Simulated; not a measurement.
`[OH][AlH][SiH2]O` + `CBC(C)F` → `C[SiH2][AlH][OH]` + `CBC(O)F`  (redistribution)

Isolated molecules relaxed with PBE0-D4/def2-TZVP; ΔE leaves out vibrations. CCSD(T)/CBS is the MP2 limit (def2-TZVPP, def2-QZVPP) plus CCSD(T) − MP2 in def2-TZVPP, frozen cores. Functionals use def2-TZVPP. B3LYP here is the variant with VWN-RPA as its local correlation; programs differ in this. Each species was taken in one conformer, which may not be the lowest.

`[OH][AlH][SiH2]O`:

Cartesian coordinates in Å:
```
O -0.654 -1.336 1.899
Al -0.843 -1.209 0.213
Si 0.176 0.730 -0.933
O 1.145 1.623 0.085
H -0.218 -0.662 2.418
H -1.668 -2.378 -0.467
H 0.943 0.312 -2.149
H -0.866 1.686 -1.402
H 1.984 1.235 0.335
```

`CBC(C)F`:

Z-matrix (Å, degrees):
```
C
B 1 1.548
H 1 1.091 2 114.1
H 1 1.092 2 114.2 3 -128.9
H 1 1.103 2 104.9 3 116.0
C 2 1.566 1 123.3 3 -22.5
H 2 1.202 1 121.1 3 160.0
F 6 1.402 2 112.8 1 3.7
C 6 1.519 2 113.7 1 -120.1
H 6 1.103 2 107.3 1 120.1
H 9 1.092 6 110.3 2 -59.3
H 9 1.092 6 110.3 2 -179.3
H 9 1.093 6 111.0 2 60.8
```

`C[SiH2][AlH][OH]`:

Cartesian coordinates in Å:
```
C -1.348 -1.150 -0.412
Si 0.388 -0.984 0.293
Al 1.223 1.318 0.310
O 0.115 2.494 -0.227
H -1.378 -0.800 -1.447
H -2.055 -0.547 0.161
H -1.682 -2.189 -0.390
H 0.415 -1.524 1.688
H 1.331 -1.846 -0.484
H 2.669 1.801 0.770
H 0.321 3.427 -0.263
```

`CBC(O)F`:

Cartesian coordinates in Å:
```
C -1.005 -0.309 1.315
B 0.273 0.178 0.592
C 0.416 0.124 -0.993
O 1.704 -0.186 -1.357
F 0.097 1.440 -1.392
H -1.664 0.576 1.329
H -1.562 -1.093 0.796
H -0.856 -0.583 2.361
H 1.170 0.714 1.174
H -0.314 -0.505 -1.521
H 1.741 -0.358 -2.304
```

```tsv
level	ΔE (kJ/mol)	difference from CCSD(T)/CBS
PBE-D4	91.7	-16.2
r2SCAN-D4	101.2	-6.7
PBE0-D4	97.2	-10.7
B3LYP-D4	103.1	-4.8
ωB97X-V	100.9	-7.0
ωB97M-V	102.6	-5.3
B2PLYP	105.2	-2.7
PBE	91.4	-16.5
r2SCAN	101.1	-6.8
PBE0	97.0	-10.9
B3LYP	102.7	-5.2
HF/def2-TZVPP	111.7	3.8
MP2/def2-TZVPP	108.5	0.6
SCS-MP2/def2-TZVPP	108.6	0.7
CCSD/def2-TZVPP	105.1	-2.8
CCSD(T)/def2-TZVPP	102.8	-5.1
HF/def2-QZVPP	113.8	5.9
MP2/def2-QZVPP	112.1	4.2
SCS-MP2/def2-QZVPP	112.1	4.2
HF/CBS(def2)	114.0	6.1
MP2/CBS(def2)	113.5	5.6
CCSD/CBS(def2)	110.1	2.2
CCSD(T)/CBS	107.9	0
```

Largest T1 diagnostic among the species: 0.013.

In def2-TZVPP, CCSD(T) changes the Hartree–Fock value by −8.9 kJ/mol (the triples alone add −2.3 kJ/mol) and MP2 changes it by −3.2 kJ/mol. From PBE to PBE0 (25 % exact exchange), in def2-TZVPP and without D4, ΔE moves by +5.7 kJ/mol.

CCSD(T)/CBS has its own doubt, a few kJ/mol and more with outer-core shells, so smaller differences from it don't rank the levels.

Wall times of runs on species here (9 to 13 atoms): PBE-D4/def2-TZVPP single point (4 runs), 1.9 to 3.1 s each; r2SCAN-D4/def2-TZVPP single point (4 runs), 3.6 to 6 s each; wB97X-V/def2-TZVPP single point (4 runs), 6 to 11 s each; wB97M-V/def2-TZVPP single point (4 runs), 9 to 15 s each; PBE0-D4/def2-TZVP relaxation (4 runs), 16 to 48 s each; CCSD(T)/def2-TZVPP single point (4 runs), 81 s to 3.8 min each. They ran on 2 to 4 threads of various Arm Neoverse and Intel Xeon processors. The hosts were shared, and the program was a development build.
